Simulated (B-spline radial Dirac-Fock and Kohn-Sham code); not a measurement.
## Electron momentum distribution of U²⁹⁺: Compton profiles

System: U²⁹⁺, configuration [Kr] 4d10 4f14 5s2 5p1.

Method: the impulse approximation on Dirac-Fock densities. Computed with a radial B-spline solver. pz is in atomic units of momentum; subshell profiles are per electron, for a selection of subshells; open shells are spread over both j values by their weights.

| pz | J total | J 3d5/2 | J 4d3/2 | J 5s1/2 | J 5p3/2 |
| --- | --- | --- | --- | --- | --- |
| 0 | 3.193 | 0.0251 | 0.0577 | 0.203 | 0.142 |
| 0.24 | 3.186 | 0.0251 | 0.0577 | 0.200 | 0.142 |
| 0.32 | 3.181 | 0.0251 | 0.0577 | 0.198 | 0.142 |
| 0.42 | 3.173 | 0.0251 | 0.0577 | 0.194 | 0.142 |
| 0.57 | 3.156 | 0.0251 | 0.0577 | 0.187 | 0.142 |
| 0.76 | 3.129 | 0.0251 | 0.0577 | 0.176 | 0.141 |
| 1 | 3.085 | 0.0251 | 0.0577 | 0.159 | 0.139 |
| 1.3 | 3.020 | 0.0251 | 0.0577 | 0.135 | 0.135 |
| 1.8 | 2.896 | 0.0251 | 0.0576 | 0.0943 | 0.121 |
| 2.4 | 2.744 | 0.0251 | 0.0574 | 0.0562 | 0.0941 |
| 3.2 | 2.564 | 0.0251 | 0.0567 | 0.0319 | 0.0545 |
| 4.3 | 2.343 | 0.0251 | 0.0537 | 0.0276 | 0.0220 |
| 5.7 | 2.023 | 0.0250 | 0.0455 | 0.0221 | 0.0157 |
| 7.6 | 1.541 | 0.0245 | 0.0295 | 0.00789 | 0.0117 |
| 10 | 1.057 | 0.0232 | 0.0126 | 0.00383 | 0.00346 |
| 14 | 0.6041 | 0.0187 | 0.00298 | 0.00245 | 0.00174 |
| 18 | 0.3764 | 0.0131 | 0.00235 | 0.000677 | 0.00112 |
| 24 | 0.2055 | 0.00643 | 0.00186 | 0.000365 | 0.000256 |

J(0) = 3.193. The 5s1/2 subshell gives the largest part, 13 %.

Mean momentum ⟨p⟩ by subshell (a.u.): 1s1/2 111, 2s1/2 39.6, 2p1/2 51.3, 2p3/2 41.3, 3s1/2 19.7, 3p1/2 23.4, 3p3/2 20.4, 3d3/2 24.5, 3d5/2 23.6, 4s1/2 10.6, 4p1/2 11.9, 4p3/2 10.7, 4d3/2 12.1, 4d5/2 11.7, 4f5/2 12.9, 4f7/2 12.7, 5s1/2 6.06, 5p1/2 6.60, 5p3/2 6.14.
